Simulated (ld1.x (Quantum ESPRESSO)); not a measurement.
## Plane-wave convergence, TM semilocal potential for silver (Ag)

- Element: silver
- Generator: ld1.x (Quantum ESPRESSO) 7.5
- Type: norm-conserving Troullier–Martins (semilocal form)
- Functional: LDA (PZ)
- Relativity: scalar-relativistic
- Frozen core: [Ar] 3d10 4s2
- Valence charge: 17
- Reference configuration: 4p6 4d10 5s1 5p0
- Partial waves: 5s (bound): rc 2.55 bohr; 4p (bound): rc 1.05 bohr; 4d (bound): rc 1.50 bohr
- Local potential: the d channel
- Core correction: none

The pseudo-atom Hamiltonian at the reference potential is diagonalised in spherical Bessel functions j_l(qr) that vanish at 20 bohr, with q² up to the cutoff. All-electron valence levels (Ry): 5s -0.3469, 4p -4.3120, 5p -0.0622, 4d -0.5631.

Question: How do the lowest levels (Ry) of each channel move with the cutoff, and are there ghosts?

Answer:

| cutoff (Ry) | s #1 | p #1 | p #2 | d #1 | Σ f·Δε (mRy) |
| --- | --- | --- | --- | --- | --- |
| 8 | -0.3436 | -2.3729 | -0.0127 | 0.0601 | 17870.6 |
| 21 | -0.3467 | -4.1030 | -0.0550 | -0.1431 | 5455.2 |
| 45 | -0.3469 | -4.2221 | -0.0604 | -0.5238 | 933.4 |
| 80 | -0.3469 | -4.3047 | -0.0626 | -0.5630 | 45.8 |
| 140 | -0.3469 | -4.3102 | -0.0628 | -0.5631 | 11.3 |
| 260 | -0.3469 | -4.3120 | -0.0629 | -0.5631 | 0.2 |
| 400 | -0.3469 | -4.3121 | -0.0629 | -0.5631 | 0.0 |

Result: no extra level below or beside the all-electron valence levels (s, p, d tested); the semilocal form is local in each channel, so this says nothing of the separable form that plane-wave codes build from it; 10 mRy is reached at 160 Ry and 1 mRy at 200 Ry.

The calculation behind this needed 1.8 s (wall time) on one thread (processor not recorded).
